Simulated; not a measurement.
All-electron atom: Lr IV in [Rn] 5f14. Method: non-relativistic Kohn-Sham, BLYP, spin-polarised, spherical densities, point nucleus; relativity is left out, which matters for an element this heavy; computed with a radial shooting solver on a logarithmic mesh with Libxc functionals.

Local quantities along the radius. ELF = 1/(1 + alpha^2) is the electron localisation function; alpha = (tau - tau_W)/tau_unif compares the Pauli kinetic energy density with that of the uniform gas (summed over spins); s = |grad rho|/(2 (3 pi^2)^(1/3) rho^(4/3)) is the reduced gradient; r v_xc is r times the local exchange-correlation potential of spin up (hartree bohr).

r (bohr)	ELF	alpha	s	r v_xc
0.0008766	0.999	0.02628	0.3822	-0.1139
0.001179	0.999	0.02857	0.3901	-0.1379
0.001584	0.999	0.03198	0.4009	-0.1684
0.002113	0.999	0.03705	0.4152	-0.2056
0.002841	0.998	0.04539	0.4356	-0.2520
0.00382	0.996	0.05966	0.4638	-0.3067
0.005136	0.993	0.08607	0.5030	-0.3677
0.00685	0.981	0.1379	0.5544	-0.4284
0.00921	0.938	0.2572	0.6195	-0.4851
0.01238	0.773	0.5421	0.6735	-0.5278
0.01651	0.463	1.076	0.6325	-0.5561
0.0222	0.339	1.395	0.4192	-0.5995
0.02985	0.521	0.9590	0.2660	-0.7274
0.03982	0.697	0.6594	0.3145	-0.8680
0.05353	0.602	0.8125	0.4128	-0.9381
0.07197	0.393	1.242	0.3357	-0.9696
0.09676	0.550	0.9052	0.2202	-1.139
0.1291	0.645	0.7415	0.3444	-1.261
0.1735	0.369	1.308	0.3429	-1.219
0.2333	0.564	0.8785	0.1804	-1.421
0.3111	0.699	0.6565	0.4116	-1.499
0.4183	0.269	1.650	0.5085	-1.235
0.5624	0.574	0.8622	0.1781	-1.422
0.7501	0.661	0.7165	0.4148	-1.483
1.009	0.401	1.221	0.5609	-1.292
1.356	0.476	1.049	0.5787	-1.189
1.823	0.594	0.8263	0.9529	-1.013
2.431	0.371	1.303	1.984	-0.7220
3.269	0.050	4.364	5.354	-0.5622
4.395	0.001	33.54	21.13	-0.2544

On this mesh the ELF has minima near r = 0.022, 0.072, 0.17, 0.42, 1.2 bohr, which separate the shells, and maxima near 0.040 (0.70), 0.11 (0.65), 0.31 (0.70), 0.65 (0.70), 1.8 (0.59).

Time and hardware: the calculation behind this took 0.38 s (wall time) on one thread (processor not recorded).
